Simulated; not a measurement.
Reaction (redistribution): `[NH2][Sc]([OH])[O][SiH3]` + `N=C(F)[SiH3]` → `[NH2][Sc]([OH])[F]` + `N=C([SiH3])O[SiH3]`

Gas-phase electronic energies from the program, PBE0-D4/def2-TZVP geometries. CCSD(T)/CBS is the MP2 limit (def2-TZVPP, def2-QZVPP) plus CCSD(T) − MP2 in def2-TZVPP, frozen cores. Functionals use def2-TZVPP. B3LYP here is the variant with VWN-RPA as its local correlation; programs differ in this. For Sc outer-core shells are correlated without core-valence functions, which leaves a few kJ/mol of doubt a bond. Scalar relativity is left out up to krypton. One conformer a species, not always the lowest.

CCSD(T)/CBS gives -48.7 kJ/mol.

Q: Another level gave -56.1 kJ/mol. Which?
A. PBE-D4/def2-TZVPP
B. B3LYP-D4/def2-TZVPP
C. HF/def2-TZVPP
D. SCS-MP2/def2-TZVPP

A: B. B3LYP-D4 -56.1, SCS-MP2/def2-TZVPP -51.8, PBE-D4 -61.2, HF/def2-TZVPP -41.0 kJ/mol.

Largest T1 diagnostic among the species: 0.016.

The D4 term adds −5.7 kJ/mol with B3LYP and −3.0 kJ/mol with PBE0; it sums over pairs of atoms, weighted by their polarisabilities, and B3LYP, whose exchange is more repulsive, gets the larger term. In def2-TZVPP, CCSD(T) changes the Hartree–Fock value by −10.8 kJ/mol (the triples alone add −2.2 kJ/mol) and MP2 changes it by −15.4 kJ/mol.

CCSD(T)/CBS has its own doubt, a few kJ/mol and more with outer-core shells, so smaller differences from it don't rank the levels.

Wall times of runs on species here (7 to 12 atoms): PBE-D4/def2-TZVPP single point (4 runs), 2 to 3 s each on 2 to 4 threads, plus one NVIDIA H100 GPU for one of the runs; PBE0-D4/def2-TZVP vibrational analysis (3 runs), 63 s to 2.5 min each on 2 threads, plus one NVIDIA H100 GPU for one of the runs. They ran on various AMD EPYC and Arm Neoverse processors (where recorded). Some hosts and some GPUs were shared with other jobs. The program was a development build.
